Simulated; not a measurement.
A nudged elastic band was laid between two geometries of CH₄SiSn (7 atoms, charge 0, multiplicity 1).

Computed with RKS B3LYP-D4/def2-TZVP.

```yaml
movable_images: 5
climbing_image: yes
spring: 5.0 eV/Å²
optimiser: quadratic models (default)
start_path: through a guess of the saddle point
force_threshold: 0.05 eV/Å
iteration_limit: 60
end_points: relaxed
```

Initial state:

```xyz
7
Properties=species:S:1:pos:R:3
C -1.224 0.183 -0.552
Si -1.602 -1.260 -1.338
Sn 0.730 0.007 0.377
H -1.638 1.165 -0.362
H 1.767 1.204 -0.277
H 0.566 0.243 2.066
H 1.401 -1.543 0.085
```

Final state:

```xyz
7
Properties=species:S:1:pos:R:3
C -1.274 -0.080 -0.455
Si -1.254 0.561 -2.014
Sn 0.728 -0.004 0.381
H -1.958 -0.515 0.262
H 1.827 0.680 -0.742
H 0.702 0.954 1.802
H 1.230 -1.596 0.766
```

**Question.** Which bonds break or form, and what moves?

**Answer.** No bond is made or broken. The dihedral Si2–C1–Sn3–H7 goes from 0 to -120°. The two ends are copies of one structure, up to a mirror image or an exchange of like atoms.

**Question.** Give the energies along the band, and the barrier.

**Answer.** It converged. The highest image is number 2 of 0 to 6, 0.065 eV above the ends, which have the same energy within 2 meV. A vibrational analysis at the climbing image gives one clearly imaginary mode, 114i cm⁻¹: a first-order saddle point.

| image | path coordinate (Å) | energy (eV) | dihedral Si2–C1–Sn3–H7 (°) |
| --- | --- | --- | --- |
| 0 | 0.00 | 0.000 | 0 |
| 1 | 0.79 | 0.034 | -30 |
| 2 | 1.58 | 0.065 | -60 |
| 3 | 1.99 | 0.057 | -76 |
| 4 | 2.40 | 0.035 | -91 |
| 5 | 2.81 | 0.011 | -106 |
| 6 | 3.22 | 0.000 | -120 |

**Question.** What is the geometry of the highest image?

**Answer.** 
```xyz
7
Properties=species:S:1:pos:R:3:forces:R:3
C -1.203 0.079 -0.621 -0.03 0.00 -0.01
Si -1.087 -0.515 -2.193 0.01 0.00 0.00
Sn 0.694 -0.012 0.449 0.01 0.00 0.01
H -1.946 0.504 0.043 0.01 0.00 0.01
H 1.911 0.949 -0.281 0.00 0.00 0.00
H 0.338 0.605 2.004 0.00 0.00 0.00
H 1.294 -1.611 0.598 0.00 0.00 0.00
```

**Question.** What are the harmonic wavenumbers there?

**Answer.** 114i, 86, 431, 458, 463, 526, 699, 718, 726, 821, 1070, 1905, 1911, 1921, 3190 cm⁻¹.

The run took 11 min on 2 threads of Arm Neoverse V2, on a shared host, peak memory 0.31 GiB.
